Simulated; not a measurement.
Values are calculated unless marked as measured or tabulated.
At2+, 83 electrons, occupied as [Xe] 4f12 5d10 6s2 6p5 (not the ground configuration). Level of theory: scalar-relativistic Kohn-Sham, PBE, spin-polarised, spherical densities, finite nucleus; open shells are filled with parallel spins first (spin-orbit coupling, left out, can overturn this in heavy ions); Fermi nuclear charge, rms radius 5.5391 fm (a radial shooting solver on a logarithmic mesh with Libxc functionals).

X-ray form factor f0, the Fourier transform of the density (f0(0) = 83):

sin(theta)/lambda (1/angstrom)  f0 (electrons)
0.05                                    81.951
0.1                                     79.103
0.15                                    75.168
0.2                                     70.873
0.25                                    66.701
0.3                                     62.848
0.4                                     56.109
0.5                                     50.342
0.6                                     45.357
0.8                                     37.472
1                                       31.595
1.25                                    25.817
1.5                                     21.337
2                                       15.897

Time and hardware: the run behind this took 0.28 s of wall time on one thread (processor not recorded).
